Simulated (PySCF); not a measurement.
**Checking a proposed structure**

A compound C6H12Si gives the data below (simulated from a calculation) and was assigned the structure `C1C[C@@H](C2CC2)[SiH2]1`.

$^{13}$C{$^{1}$H} NMR (computed): δ 42.1 (CH), 26.1 (CH), 17.5 (CH2, 2C), 6.4 (CH2, 2C).

$^{1}$H NMR (300 MHz, computed): δ 4.69 (m, 1H), 4.62 (m, 1H), 1.71 (m, 2H), 1.40 (m, 2H), 1.38 (m, 1H), 0.70 (m, 1H), 0.48 (m, 2H), 0.07 (m, 2H).

[PySCF 2.14.0 with density-fitted response routines: geometry: GFN2-xTB; GIAO PBE0/pcSseg-1 shieldings; non-relativistic Hamiltonian; rapidly exchanging positions averaged; a single conformation; gas phase]

Scale: TMS for $^{1}$H (31.72 ppm), $^{13}$C (186.93 ppm) (reference shieldings calculated alike).

Q: Compare with the shifts computed for the proposed structure, pairing carbons in order of shift.

A: Atom-mapped SMILES (the numbers label the heavy atoms): `[CH2:1]1[CH2:2][C@@H:3]([CH:4]2[CH2:5][CH2:6]2)[SiH2:7]1` (H(Xn): hydrogen on atom n).

```csv
atom,computed for proposal,given list,difference
C3,35.7,42.1,-6.4
C2,31.1,26.1,+5.0
C4,15.8,17.5,-1.7
C6,6.9,17.5,-10.6
C1,5.0,6.4,-1.4
C5,3.9,6.4,-2.5
```

The rms difference is 5.6 ppm and the largest -10.6 ppm at C6 (three-membered-ring carbon). The proposal also would give 6 carbon signals, not 4. The carbon types in order of shift don't match either: CH, CH2, CH, CH2, CH2, CH2 for the proposal against CH, CH, CH2, CH2, CH2, CH2 in the data. The proposal doesn't fit.

Q: Which isomer fits?

A: SMILES C1CC1C1C[SiH2]C1.

1. Carbon types of the structure: 2 × CH, 4 × CH2, leaving 2 H on heteroatoms.
2. δC 42.1: sp3 CH in a ring; aliphatic region, no heteroatom directly attached.
3. δC 26.1, 6.4: three-membered-ring carbon; carbons of three-membered rings are unusually shielded.
4. δC 17.5: sp3 CH2 bonded to Si.
5. δH 0.70, 0.48, 0.07: hydrogen on a three-membered-ring carbon; cyclopropane-type protons are shielded by the ring.

The data come from this structure; uniqueness wasn't tested.

Shifts are as computed. Against solution values, carbons near 30 ppm lie about +3 ppm off and those near 130 ppm about +5 ppm (rms about the fit 2.1 ppm; single classes can miss by 10 ppm). Of 1328 compounds with measured shifts, 309 miss one by over three times the rms of a fit or turn the order of signals round; such compounds aren't used in these exercises. Signals without a measured value on file couldn't be tested in this way; 1H shifts scatter by 0.2 ppm about their fit, and single ones miss by 0.5 ppm. No couplings were computed; multiplicities are counted from neighbouring protons, with m where these are inequivalent, close in shift, in a saturated or five-membered ring or joined by F or P, and br s for small geminal =CH2 splittings.

Time and hardware: of two timed runs behind this (PBE0/pcSseg-1 NMR shielding; inputs of 19 atoms), the shorter took 34 s of wall time and the longer 49 s, on one thread of Arm Neoverse N1 or Arm Neoverse V1. The hosts were shared with other jobs.
